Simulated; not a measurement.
Program: an electronic-structure code.

The input (input.yaml):

```yaml
crystal:
  periodic: [false, false, false]
  atoms:
    - { symbol: B, position_ang: [-0.134702, -2.438589, 0.166822] }
    - { symbol: O, position_ang: [0.103727, -1.122271, 0.1641] }
    - { symbol: B, position_ang: [-0.683973, -0.056139, 0.470685] }
    - { symbol: Cl, position_ang: [-2.243683, -0.25313, 1.371418] }
    - { symbol: "N", position_ang: [-0.302083, 1.227837, 0.125619] }
    - { symbol: C, position_ang: [0.927972, 1.581845, -0.599033] }
    - { symbol: H, position_ang: [0.74971, -3.145551, -0.10615] }
    - { symbol: H, position_ang: [-1.185638, -2.871787, 0.41891] }
    - { symbol: H, position_ang: [-0.890006, 2.022454, 0.375722] }
    - { symbol: H, position_ang: [1.551572, 2.251379, -0.003239] }
    - { symbol: H, position_ang: [1.488722, 0.672615, -0.806352] }
    - { symbol: H, position_ang: [0.695481, 2.076037, -1.544601] }
basis:
  gaussian: { orbitals: STO-3G }
hamiltonian:
  xc: hf
neb:
  order_check: false
  images: 7
  f_tol: 0.05
  max_iterations: 6
  final_atoms:
    - { symbol: B, position_ang: [-0.134702, -2.438589, 0.166822] }
    - { symbol: O, position_ang: [0.103727, -1.122271, 0.1641] }
    - { symbol: B, position_ang: [-0.683973, -0.056139, 0.470685] }
    - { symbol: Cl, position_ang: [-2.243683, -0.25313, 1.371418] }
    - { symbol: "N", position_ang: [-0.302083, 1.227837, 0.125619] }
    - { symbol: C, position_ang: [0.927972, 1.581845, -0.599033] }
    - { symbol: H, position_ang: [0.74971, -3.145551, -0.10615] }
    - { symbol: H, position_ang: [-1.185638, -2.871787, 0.41891] }
    - { symbol: H, position_ang: [-0.890006, 2.022454, 0.375722] }
    - { symbol: H, position_ang: [1.551572, 2.251379, -0.003239] }
    - { symbol: H, position_ang: [1.488722, 0.672615, -0.806352] }
    - { symbol: H, position_ang: [0.695481, 2.076037, -1.544601] }
  initial_path: idpp
```

Run as:

```bash
$ dft run input.yaml --threads 1 --pin off --max-ram 2048MiB --backend cpu --events-out ev --progress --plain --runs-dir out
```

Task: Does this input run?

Result: The program refused the input.

```
Error: invalid value for `neb.final_atoms`: is identical to crystal.atoms — the two endpoints must differ for a path to exist
```

The run behind this (12 atoms in its input) lasted 0.05 s of wall time on one thread of Intel Xeon at 2.5 GHz (Skylake/Cascade Lake). The host was shared, so the time is rough. The program was a development build.
